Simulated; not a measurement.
A run on CH3F2STa (`[CH3][Ta]([F])([F])=[S]`) with other settings.

```yaml
crystal:
  periodic: [false, false, false]
  atoms:
    - {symbol: C, position_ang: [-0.901994, -0.113578, 0.601850]}
    - {symbol: Ta, position_ang: [0.835794, -0.052397, -0.583821]}
    - {symbol: F, position_ang: [1.979336, -1.330655, 0.100688]}
    - {symbol: F, position_ang: [0.289326, -0.194814, -2.332140]}
    - {symbol: S, position_ang: [1.610925, 1.876936, -0.189210]}
    - {symbol: H, position_ang: [-1.412057, -1.077284, 0.469524]}
    - {symbol: H, position_ang: [-0.706185, 0.082817, 1.650883]}
    - {symbol: H, position_ang: [-1.594712, 0.736034, 0.328278]}
basis:
  gaussian: {orbitals: def2-TZVPP, point_charges: [{charge: -1.00, position_ang: [6.882, -0.888, -0.248]}]}
total_charge: 1
magnetization: {spin_polarized: true, initial_magnetization: 1}
hamiltonian: {xc: {name: r2SCANh}}
output: {forces: true}
```

```sh
$ dft run in.yaml --threads 4 --pin off --events-out ev --progress --plain --max-ram 10444MiB
```

Shortened log:

```
Functional definition: r2SCANh
1290 factors; their error is unknown
mean field evaluation 1: about -18885.6972 eV, gradient 7.3e1 eV
mean field evaluation 2: about -18762.4372 eV, gradient 1.9e2 eV
mean field evaluation 4: about -18903.2033 eV, gradient 1.8e1 eV
mean field evaluation 8: about -18904.4915 eV, gradient 2.8e-1 eV
mean field evaluation 16: about -18904.4929 eV, gradient 1.6e-2 eV
mean field evaluation 32: about -18904.4930 eV, gradient 2.7e-4 eV
mean field -18904.49300321 eV, -694.7273039424 hartree, gradient 7.2e-6 eV, S^2 0.757625; 5 other end points of the search recorded, 0 dependent functions left out
reference -18904.49301600 eV, -694.7273044126 hartree; 28, 27 occupied and 205, 206 virtual orbitals, 1290 factors
Total energy: -18904.49301600 eV, -694.7273044126 hartree
Atom 0 at    -0.901994    -0.113578     0.601850 Å, force    -0.650376     1.026265    -0.469933 eV/Å
Atom 1 at     0.835794    -0.052397    -0.583821 Å, force    -0.909219    -5.929726    -0.758570 eV/Å
Atom 2 at     1.979336    -1.330655     0.100688 Å, force    -0.831870     0.930092    -0.361140 eV/Å
Atom 3 at     0.289326    -0.194814    -2.332140 Å, force    -0.030774     0.192623     0.412416 eV/Å
Atom 4 at     1.610925     1.876936    -0.189210 Å, force     1.988833     4.690486     0.910851 eV/Å
Atom 5 at    -1.412057    -1.077284     0.469524 Å, force     0.040119     0.161734     0.040985 eV/Å
Atom 6 at    -0.706185     0.082817     1.650883 Å, force     0.244925    -0.274877     0.307259 eV/Å
Atom 7 at    -1.594712     0.736034     0.328278 Å, force     0.511250    -0.895204    -0.071807 eV/Å
Dipole moment:    -0.003905     0.360885     0.312856 e Å
```

Run time 36 s (4 threads of an Arm Neoverse V2 on a shared host); peak host memory 1.2 GiB.
